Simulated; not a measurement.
Reactions of CH7NSn, SMILES `N[CH2][SnH3]`.

Calculated with an electronic-structure code (gas phase, PBE0-D4/def2-TZVP geometries, no zero-point term in ΔE). CCSD(T)/CBS is the MP2 limit (def2-TZVPP, def2-QZVPP) plus CCSD(T) − MP2 in def2-TZVPP, frozen cores. This one scheme is used for every species. No spin–orbit coupling; open shells (•) take unrestricted orbitals. def2 core potentials past Kr. For Se, Sn outer-core shells are correlated without core-valence functions, which leaves a few kJ/mol of doubt a bond. Scalar relativity is left out up to krypton. Each species was taken in one conformer, which may not be the lowest.

Problem. Order these by ΔE at CCSD(T)/CBS, lowest first. (Best estimate.)
A. `N[CH2][SnH3]` + `FCS` → `FC[S][SnH3]` + CH₃NH₂
B. `N[CH2][SnH3]` + H₂ → `[CH3][SnH3]` + NH₃
C. `N[CH2][SnH3]` + `[SiH3][AlH][Cl]` → `[SiH3][Al]([Cl])[SnH3]` + CH₃NH₂
D. `N[CH2][SnH3]` + `BNC` → `BN(C)CN` + `[SnH4]`
E. `N[CH2][SnH3]` → `[CH2]N`• + `[SnH3]`•
F. `N[CH2][SnH3]` + CH₃OH → `C[O][SnH3]` + CH₃NH₂
G. `N[CH2][SnH3]` + `OC=[Se]` → `NCOC=[Se]` + `[SnH4]`
H. `N[CH2][SnH3]` + `N[SiH](O)F` → `N[SiH](F)[O][SnH3]` + CH₃NH₂

Solution. B (-118.2 kJ/mol), A (-87.8 kJ/mol), C (-78.9 kJ/mol), H (-69.7 kJ/mol), F (-43.1 kJ/mol), G (-8.3 kJ/mol), D (+16.7 kJ/mol), E (+258.7 kJ/mol).

Largest T1 diagnostic: 0.017, for `OC=[Se]`.

Wall times of runs on species here (2 to 14 atoms): PBE0-D4/def2-TZVPP single point (20 runs), 0.05 to 6 s each; PBE0-D4/def2-TZVP vibrational analysis (16 runs), 0.15 s to 2.4 min each. They ran on 2 to 4 threads of various AMD EPYC and Arm Neoverse processors (where recorded). Some hosts were shared, and the program was a development build.
